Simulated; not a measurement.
The gradient vanishes at this geometry of O3Si3.

```xyz
6

Si    -0.7954     0.0000    -2.9449
O      0.6514     0.0000    -2.0776
Si    -0.3239     0.0000    -0.6341
O      0.8227     0.0000     0.5402
Si    -0.3975     0.0000     1.8202
O      0.0427     0.0000     3.2963
```
Charge 0, spin multiplicity 1.

Minimum or saddle, according to PBE-D3(BJ)/def2-TZVP, restricted as run?

First-order saddle, 177i cm⁻¹. Harmonic wavenumbers (cm⁻¹): 177i, 66, 104, 153, 190, 251, 420, 522, 627, 831, 905, 1163. The lowest imaginary mode moves mainly O4, O2. Stepping along it and relaxing lowers the energy by 16.0 kcal/mol: the network is kept, and the end is three-dimensional, 7 bonds (1 O with 1 neighbour, 2 O with 2 neighbours, 1 Si with 2 neighbours, 1 Si with 3 neighbours, 1 Si with 4 neighbours), SMILES O=[Si]1O[Si@]12[O+]=[Si-]2 (that point against this one: Si–Si 2.23/2.31 against 2.36/2.46 Å; sorted bond angles differing by up to 29°; O–Si–O–Si torsions 110/128/180° against 180°), and the point group is then C1 (minimum). The finite-difference Hessian keeps the D3 coordination weights fixed. Another start of this set ends 72.9 kcal/mol lower than the final point (planar, 6 bonds (3 O with 2 neighbours, 3 Si with 2 neighbours); D3h). The multiplicity was held at 1; other spin states were not compared, and one may lie lower.
